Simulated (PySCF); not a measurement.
Magnetic shielding above rings: a mixed set.

Probes without a nucleus sit at each ring's centroid and 1 Å off its mean plane on both sides; NICS is minus the shielding there, NICSzz its component along the normal. Level: GIAO PBE0/pcSseg-1 (PySCF, non-relativistic, gas phase) on the GFN2-xTB geometries, one conformer each. Atom numbers follow the mapped SMILES.

Task: Order these rings by mean NICS(1)zz, lowest (most negative) first (ppm).
A. ring C3–C4–C6–S7–C10 in `[CH2:1]=[N:2][C:3]1=[C:4]([CH3:5])[CH2:6][S:7](=[O:8])(=[O:9])[CH2:10]1`
B. ring C2–C3–N4–N5–N12 in `[CH3:1][c:2]1[cH:3][n:4][n:5](-[c:6]2[cH:7][cH:8][cH:9][cH:10][cH:11]2)[n:12]1`
C. ring C3–C4–C5–C6–C7–C8 in `[OH:1][SiH2:2][c:3]1[cH:4][cH:5][cH:6][cH:7][cH:8]1`
D. ring C4–C5–C6–S7–C8 in `[O:1]=[C:2]=[P:3][c:4]1[cH:5][cH:6][s:7][cH:8]1`
E. ring C3–C4–C5–C6–S7–C10 in `[CH2:1]=[N:2][C:3]1=[CH:4][CH2:5][CH2:6][S:7](=[O:8])(=[O:9])[CH2:10]1`
F. ring N3–N4–N5–C6–C12 in `[CH2:1]=[CH:2][n:3]1[n:4][n:5][c:6]2[cH:7][cH:8][cH:9][c:10]([CH3:11])[c:12]12`

Result: F (-30.2), C (-29.2), B (-27.9), D (-25.6), A (-1.8), E (1.2).

```json
{"SMILES": "C=Cn1nnc2cccc(C)c21", "ring": "5-membered ring with 3 N; formal bonds all aromatic", "NICS(0)": "-11.2", "NICS(1)": "-12.7", "NICS(1)zz": "-30.2", "HOMA": "0.80", "rms pucker (Å)": "0.00", "ring atoms with four or more neighbours": "0"}
{"SMILES": "O[SiH2]c1ccccc1", "ring": "6-membered carbocycle; formal bonds all aromatic", "NICS(0)": "-7.9", "NICS(1)": "-11.4", "NICS(1)zz": "-29.2", "HOMA": "1.00", "rms pucker (Å)": "0.00", "ring atoms with four or more neighbours": "0"}
{"SMILES": "Cc1cnn(-c2ccccc2)n1", "ring": "5-membered ring with 3 N; formal bonds all aromatic", "NICS(0)": "-10.4", "NICS(1)": "-11.7", "NICS(1)zz": "-27.9", "HOMA": "0.97", "rms pucker (Å)": "0.00", "ring atoms with four or more neighbours": "0"}
{"SMILES": "O=C=Pc1ccsc1", "ring": "5-membered ring with S; formal bonds all aromatic", "NICS(0)": "-11.8", "NICS(1)": "-10.8", "NICS(1)zz": "-25.6", "HOMA": "0.78", "rms pucker (Å)": "0.00", "ring atoms with four or more neighbours": "0"}
{"SMILES": "C=NC1=C(C)CS(=O)(=O)C1", "ring": "5-membered ring with S; formal bonds 1 double, 4 single", "NICS(0)": "-3.1", "NICS(1)": "-3.0", "NICS(1)zz": "-1.8", "HOMA": "–", "rms pucker (Å)": "0.16", "ring atoms with four or more neighbours": "3"}
{"SMILES": "C=NC1=CCCS(=O)(=O)C1", "ring": "6-membered ring with S; formal bonds 1 double, 5 single", "NICS(0)": "-2.0", "NICS(1)": "-2.1", "NICS(1)zz": "1.2", "HOMA": "–", "rms pucker (Å)": "0.26", "ring atoms with four or more neighbours": "4"}
```

NICS(0) gives another order. The isotropic NICS(1) gives another order. Over the 4 rings with a HOMA value its correlation coefficient with NICS(1)zz is -0.28. HOMA uses Krygowski's 1993 parameters; it is left out where a ring has a four-coordinate atom, a triple bond, no multiple bond or a kind of bond without parameters. NICS(1) and NICS(1)zz are means over the two faces.

Cost: 6 timed runs behind this (PBE0/pcSseg-1 NMR shielding; inputs of 11 to 21 atoms) took 25 s to 2.5 min of wall time each (median 59 s), on one thread of Intel Xeon Platinum 8375C (where recorded). Some hosts were shared with other jobs, which can slow a run.
